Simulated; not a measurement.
Exchange energies: the exact (Fock) value of the Kohn-Sham orbitals and density-functional approximations, in hartree. Species: In2+ [Kr] 4d10 5s1; Fr+ [Rn]; Eu+ [Xe] 4f7 6s1; Au+ [Xe] 4f14 5d10; Cn [Rn] 5f14 6d10 7s2. All-electron calculation, non-relativistic Kohn-Sham, exchange-only B88, spin-polarised, spherical densities, point nucleus. Program: a radial shooting solver on a logarithmic mesh with Libxc functionals. Every spin shell is full or empty, so the densities are truly spherical. Functionals are evaluated on that one density, not self-consistently.

\begin{tabular}{lrrrrr}
functional & In2+ & Fr+ & Eu+ & Au+ & Cn \\ \hline
exact & -153.332 & -394.214 & -230.167 & -337.907 & -595.205 \\
LDA & -145.82 & -379.61 & -220.50 & -325.09 & -575.67 \\
PBE & -152.67 & -392.71 & -229.62 & -336.85 & -593.12 \\
revPBE & -152.90 & -393.02 & -229.87 & -337.14 & -593.49 \\
PW86 & -153.05 & -392.40 & -229.84 & -336.71 & -592.11 \\
OPTX & -155.20 & -401.86 & -234.05 & -344.38 & -608.59 \\
WC & -152.00 & -391.69 & -228.80 & -335.89 & -591.86 \\
AM05 & -146.35 & -380.32 & -221.10 & -325.77 & -576.51 \\
EV93 & -152.91 & -391.91 & -229.53 & -336.29 & -591.55 \\
revTPSS & -151.93 & -390.52 & -228.36 & -334.96 & -589.87 \\
SCAN & -153.60 & -394.26 & -230.68 & -338.16 & -594.85 \\
r2SCAN & -153.19 & -393.31 & -230.08 & -337.39 & -593.58 \\
MS2 & -152.44 & -391.43 & -229.01 & -335.75 & -591.00 \\
TASK & -149.91 & -387.17 & -225.61 & -331.78 & -585.59 \\
MVS & -153.45 & -394.35 & -230.53 & -338.24 & -595.22 \\
\end{tabular}

Cost: 5 timed runs behind this took 0.15 to 0.25 s of wall time each (median 0.19 s), on one thread (processor not recorded).
